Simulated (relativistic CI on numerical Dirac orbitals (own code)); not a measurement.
# Inner-shell lines of Sc¹⁶⁺

Calculated at this level of theory: Dirac-Coulomb-Breit CI, KLI orbitals optimised for each configuration, model QED, valence Slater integrals scaled by 0.85 (own radial code, finite nucleus).

Configurations in the expansion: 1s2 2s2 2p, 1s 2s2 2p2, 1s 2s2 2p 3p, 1s2 2s 2p2, 1s 2s 2p3, 1s 2s 2p2 3p. Levels of other configurations are missing.

The table holds the strongest lines. The upper levels have an inner-shell vacancy. Auger decay, open to those above the ionisation limit, is not computed, and radiative decays to configurations outside the model are missing too. Absolute energies can be off by a few tenths of a per cent, so close lines can change order. LS names give the leading component, which can be well under half, for lower levels too. Brackets number the levels in order of energy.

```tsv
E (eV)	Upper	Lower	A (s⁻¹)	gA (s⁻¹)
4209.3	1s 2s 2p3 2D°_5/2 [33]	1s2 2s 2p2 2P_3/2 [10]	8.41e+13	5.05e+14
4213.0	1s 2s 2p3 4D°_7/2 [22]	1s2 2s 2p2 4P_5/2 [5]	9.75e+13	7.80e+14
4213.1	1s 2s 2p3 2P°_3/2 [31]	1s2 2s 2p2 2S_1/2 [8]	9.35e+13	3.74e+14
4213.5	1s 2s 2p3 2D°_3/2 [34]	1s2 2s 2p2 2P_1/2 [9]	8.84e+13	3.54e+14
4213.8	1s 2s 2p3 2P°_1/2 [32]	1s2 2s 2p2 2S_1/2 [8]	7.20e+13	1.44e+14
4215.2	1s 2s 2p3 4S°_3/2 [24]	1s2 2s 2p2 4P_5/2 [5]	1.24e+14	4.95e+14
4215.3	1s 2s 2p3 2D°_3/2 [28]	1s2 2s 2p2 2D_5/2 [7]	4.14e+13	1.65e+14
4215.4	1s 2s 2p3 4D°_5/2 [21]	1s2 2s 2p2 4P_3/2 [4]	9.21e+13	5.53e+14
4215.8	1s 2s 2p3 2D°_3/2 [28]	1s2 2s 2p2 2D_3/2 [6]	1.91e+14	7.63e+14
4216.5	1s 2s 2p3 2D°_5/2 [29]	1s2 2s 2p2 2D_5/2 [7]	2.34e+14	1.41e+15
4217.7	1s 2s 2p3 4D°_3/2 [20]	1s2 2s 2p2 4P_1/2 [3]	1.03e+14	4.13e+14
4218.0	1s 2s 2p3 4S°_3/2 [24]	1s2 2s 2p2 4P_3/2 [4]	1.74e+14	6.97e+14
4218.1	1s 2s2 2p2 2D_5/2 [16]	1s2 2s2 2p 2P°_3/2 [2]	9.51e+13	5.71e+14
4218.3	1s 2s2 2p2 2P_1/2 [17]	1s2 2s2 2p 2P°_3/2 [2]	6.47e+13	1.29e+14
4218.3	1s 2s 2p3 4D°_1/2 [23]	1s2 2s 2p2 4P_1/2 [3]	9.25e+13	1.85e+14
4218.6	1s 2s 2p3 2P°_1/2 [35]	1s2 2s 2p2 2P_1/2 [9]	8.74e+13	1.75e+14
4220.3	1s 2s 2p3 2P°_3/2 [36]	1s2 2s 2p2 2P_3/2 [10]	7.80e+13	3.12e+14
4220.3	1s 2s 2p3 4S°_3/2 [24]	1s2 2s 2p2 4P_1/2 [3]	3.42e+13	1.37e+14
4222.8	1s 2s2 2p2 2D_3/2 [15]	1s2 2s2 2p 2P°_1/2 [1]	1.26e+14	5.05e+14
4223.2	1s 2s 2p3 2S°_1/2 [37]	1s2 2s 2p2 2P_3/2 [10]	2.69e+14	5.37e+14
4223.5	1s 2s 2p3 4P°_5/2 [26]	1s2 2s 2p2 4P_5/2 [5]	9.51e+13	5.70e+14
4223.8	1s 2s 2p3 4P°_3/2 [27]	1s2 2s 2p2 4P_5/2 [5]	8.92e+13	3.57e+14
4224.1	1s 2s2 2p2 2P_1/2 [17]	1s2 2s2 2p 2P°_1/2 [1]	2.31e+14	4.62e+14
4224.5	1s 2s 2p3 2P°_3/2 [31]	1s2 2s 2p2 2D_5/2 [7]	5.71e+13	2.28e+14
4224.7	1s 2s 2p3 2P°_1/2 [35]	1s2 2s 2p2 2S_1/2 [8]	9.08e+13	1.82e+14
4225.0	1s 2s2 2p2 2P_3/2 [18]	1s2 2s2 2p 2P°_3/2 [2]	2.64e+14	1.05e+15
4225.0	1s 2s 2p3 2P°_3/2 [31]	1s2 2s 2p2 2D_3/2 [6]	7.06e+13	2.82e+14
4225.7	1s 2s 2p3 2P°_1/2 [32]	1s2 2s 2p2 2D_3/2 [6]	1.55e+14	3.10e+14
4226.3	1s 2s 2p3 4P°_1/2 [25]	1s2 2s 2p2 4P_3/2 [4]	9.25e+13	1.85e+14
4228.5	1s 2s 2p3 2D°_5/2 [33]	1s2 2s 2p2 2D_5/2 [7]	3.09e+13	1.85e+14
4231.0	1s 2s 2p3 2D°_3/2 [34]	1s2 2s 2p2 2D_5/2 [7]	6.77e+13	2.71e+14
4233.4	1s 2s2 2p2 2S_1/2 [19]	1s2 2s2 2p 2P°_3/2 [2]	1.07e+14	2.15e+14
4845.0	1s 2s 2p2 3p 4D°_7/2 [67]	1s2 2s 2p2 4P_5/2 [5]	2.42e+13	1.93e+14
4847.0	1s 2s 2p2 3p 4P°_5/2 [71]	1s2 2s 2p2 4P_5/2 [5]	2.25e+13	1.35e+14
4869.5	1s 2s2 2p 3p 2D_5/2 [55]	1s2 2s2 2p 2P°_3/2 [2]	3.72e+13	2.23e+14
```

The calculation behind this took 0.3 s of wall time on one thread (processor not recorded).
